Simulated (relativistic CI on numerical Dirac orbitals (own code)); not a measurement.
# Radial parameters of Db59+

Calculated at this level of theory: Dirac-Coulomb-Breit CI, orbitals from a KLI potential per configuration, QED by a radiative potential, unscaled Slater integrals (own radial code, finite nucleus).

Slater integrals F^k, G^k are unscaled and averaged over j, outside the closed core [Ar] 3d10; ζ comes from projecting the Hamiltonian with its Breit term on Σ l·s of the shell.

- 4s2 4p6 4d9 4f: ζ(4d) = 345930, F^2(4d,4f) = 382370, F^4(4d,4f) = 247460, G^1(4d,4f) = 370490, G^3(4d,4f) = 261660, G^5(4d,4f) = 194140, ζ(4f) = 76240 cm⁻¹; <r>(4d) = 0.2631, <r^2>(4d) = 0.07936, <r>(4f) = 0.2412, <r^2>(4f) = 0.06574 (bohr units).
- 4s2 4p5 4d10 4f: ζ(4p) = 3.1596e+06, F^2(4p,4f) = 389690, G^2(4p,4f) = 298840, G^4(4p,4f) = 221730, ζ(4f) = 76045 cm⁻¹; <r>(4p) = 0.2597, <r^2>(4p) = 0.07695, <r>(4f) = 0.2412, <r^2>(4f) = 0.06575 (bohr units).
- 4s 4p6 4d10 4f: G^3(4s,4f) = 283750, ζ(4f) = 76640 cm⁻¹; <r>(4s) = 0.2434, <r^2>(4s) = 0.06699, <r>(4f) = 0.2411, <r^2>(4f) = 0.06568 (bohr units).

Averages of the first 10 configurations, taken without configuration mixing, which lowers the lowest level and can move excited configurations by several eV; other configurations of the list can lie among them:

| Configuration | Parity | States | Average energy above the lowest level (eV) |
| --- | --- | --- | --- |
| 4s2 4p6 4d10 | even | 1 | 0.2 |
| 4s2 4p6 4d9 4f | odd | 140 | 420.0 |
| 4s2 4p5 4d10 4f | even | 84 | 1007.0 |
| 4s 4p6 4d10 4f | odd | 28 | 1613.7 |
| 4s2 4p6 4d9 5s | even | 20 | 1119.7 |
| 4s2 4p6 4d9 5p | odd | 60 | 1382.8 |
| 4s2 4p6 4d9 5d | even | 100 | 1640.3 |
| 4s2 4p5 4d10 5s | odd | 12 | 1708.1 |
| 4p6 4d10 4f2 | even | 91 | 3232.0 |
| 4p6 4d9 4f3 | odd | 3640 | 3653.3 |

Timing: the run behind this took 3.3 s of wall time on one thread of Arm Neoverse N1. The host was shared, so the time is rough.
